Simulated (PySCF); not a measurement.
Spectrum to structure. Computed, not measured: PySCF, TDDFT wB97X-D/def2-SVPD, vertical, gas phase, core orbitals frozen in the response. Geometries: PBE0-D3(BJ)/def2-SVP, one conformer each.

```
state  λ (nm)       f
   S1   328.8  0.0002
   S2   317.1  0.0001
   S3   208.4   0.183
   S4   204.2   0.156
   S5   202.1   0.157
   S6   190.8  0.0042
```

**Question.** Which candidate is it?
A. `COC(=O)[C@@H]1CC=CCC1`
B. `O=C1C(=O)C(OC(F)F)=C1F`
C. `OC(C(F)(F)F)C(F)(F)F`

**Answer.** B. Its S1, at 3.77 eV, is the lowest among the candidates; the nearest of the others has S1 at 5.87 eV. S1 is HOMO→LUMO (56%), HOMO→LUMO+1 (40%). Löwdin shares by element: HOMO oxygen 57% or more, carbon 22% or more (atoms not listed hold the other 21%); LUMO carbon 60% or more, oxygen 17% or more (atoms not listed hold the other 23%). At the same level the other candidates give, for their lowest levels:
- `OC(C(F)(F)F)C(F)(F)F`: 150 nm (f 0.006); 128 nm (f 0.041); 124 nm (f 0.003); 120 nm (f 0.016); 116 nm (f 0.013); T1 7.93 eV; HOMO -11.56, LUMO 1.72 eV
- `COC(=O)[C@@H]1CC=CCC1`: 211 nm (f 0.000); 179 nm (f 0.096); 173 nm (f 0.163); 163 nm (f 0.055); 158 nm (f 0.004); T1 4.42 eV; HOMO -8.93, LUMO 1.99 eV

Conformer computed: `[O:1]=[c:2]1[c:3]([F:4])[c:5]([O:6][CH:7]([F:8])[F:9])[c:10]1=[O:11]`: C3–C5–O6–C7 169°, C5–O6–C7–F8 153°.
Triplets come from the Tamm–Dancoff approximation.

Cost: 3 timed runs behind this (TDDFT wB97X-D/def2-SVPD; inputs of 12 to 22 atoms) took 91 s to 5.9 min of wall time each, on one thread (processor not recorded).
